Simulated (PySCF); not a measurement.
Substituent chemical shifts

Parent skeleton `[F:1][SiH:2]1[CH2:3][CH2:4][CH2:5][O:6]1`; one hydrogen on atom 3 is replaced by X. Hydrogens on one atom are averaged.

Level of theory: GIAO PBE0/pcSseg-1 shieldings, structure optimised with GFN2-xTB, in PySCF 2.14.0 with density-fitted response routines (non-relativistic Hamiltonian, single conformer, gas phase).

Shifts are taken against calculated references (same method and geometry level): CFCl3 for 19F (170.95 ppm); 29Si (349.16 ppm) and 13C (186.93 ppm) and 1H (31.72 ppm) against TMS; H2O for 17O (336.08 ppm).

Known members:
```csv
X,F1,Si2,C3,C4,C5,O6,H(Si2),H(C3),H(C4)
vinyl,-164.0,1.9,39.3,38.8,70.6,81.0,4.85,2.17,1.95
isopropenyl,-158.4,3.8,39.7,33.2,70.0,76.6,4.78,1.96,2.01
propynyl,-148.5,0.4,17.1,37.7,68.6,76.2,4.84,2.18,2.00
COOH,-149.8,-1.1,34.4,31.5,70.6,79.5,4.91,2.51,2.20
```

Four more derivatives gave (δ, ppm):
```
compound      F1  Si2    C3    C4    C5    O6  H(Si2)  H(C3)  H(C4)
       1  -147.8  0.0  16.5  37.4  68.6  77.5    4.91   2.21   2.08
       2  -158.2  7.8  31.4  38.5  70.0  80.2    4.99   1.19   1.85
       3  -162.1  3.9  32.2  37.5  71.0  78.9    4.80   1.71   1.99
       4  -166.0  2.2  39.8  35.5  69.7  80.0    4.97   0.46   1.78
```

Task: Their substituents are CH2OCH3, allyl, ethynyl, iPr. Which is which?

Result: 1: X = ethynyl (C#C[C@@H]1CCO[Si@H]1F); 2: X = allyl (C=CC[C@@H]1CCO[Si@H]1F); 3: X = CH2OCH3 (COC[C@@H]1CCO[Si@H]1F); 4: X = iPr (CC(C)[C@@H]1CCO[Si@@H]1F).

Unscaled 19F shifts against computed CFCl3 carry errors that often reach 10 to 50 ppm. Experimental scales use liquid or dissolved standards, which lie at an offset from isolated H2O (liquid H2O: subtract about 36 ppm).

Time and hardware: 8 timed runs behind this (PBE0/pcSseg-1 NMR shielding; inputs of 15 to 22 atoms) took 51 s to 2.1 min of wall time each (median 74 s), on one thread of various Arm Neoverse and Intel Xeon processors. The hosts were shared with other jobs, which can slow a run.
